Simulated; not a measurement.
Results of a calculation; reference values are marked as such.
All-electron atom: Bk44+ in [Kr] 4d10 4f7. Level of theory: non-relativistic Kohn-Sham, PBE, spin-polarised, spherical densities, point nucleus; open shells are filled with parallel spins first (spin-orbit coupling, left out, can overturn this in heavy ions); relativity is left out, which matters for an element this heavy (a radial shooting solver on a logarithmic mesh with Libxc functionals).

Normalised radial functions P(r) = r R(r), r in bohr:

r,4s down,4p up,4p down
0.001063,0.1636,0.0054,0.0053
0.001523,0.2238,0.0108,0.0107
0.0022,0.3017,0.0218,0.0217
0.003154,0.3911,0.0427,0.0425
0.004521,0.4824,0.0819,0.0816
0.006479,0.5494,0.1527,0.1521
0.009287,0.5434,0.2723,0.2712
0.01331,0.3954,0.4548,0.4529
0.01908,0.0465,0.6869,0.6841
0.02757,-0.4764,0.8837,0.8800
0.03951,-0.8791,0.8246,0.8210
0.05664,-0.6849,0.2636,0.2620
0.08118,0.3241,-0.7237,-0.7212
0.1164,1.2731,-1.2870,-1.2811
0.1668,0.5961,-0.3456,-0.3416
0.239,-1.3897,1.5065,1.5031
0.3454,-2.0696,2.0267,2.0266
0.495,-0.9677,0.9534,0.9588
0.7096,-0.1505,0.1563,0.1588
1.017,-0.0056,0.0064,0.0066

4s down: eigenvalue -2904.9 eV, 3 radial nodes at r = 0.0198, 0.0737, 0.187 bohr, <r> = 0.326 bohr, 90 % of the charge inside 0.460 bohr. 4p up: eigenvalue -2779.9 eV, 2 radial nodes at r = 0.0629, 0.179 bohr, <r> = 0.322 bohr, 90 % of the charge inside 0.459 bohr. 4p down: eigenvalue -2766.3 eV, 2 radial nodes at r = 0.0629, 0.179 bohr, <r> = 0.323 bohr, 90 % of the charge inside 0.460 bohr.

Timing: the run behind this needed 0.17 s of wall time on one thread (processor not recorded).
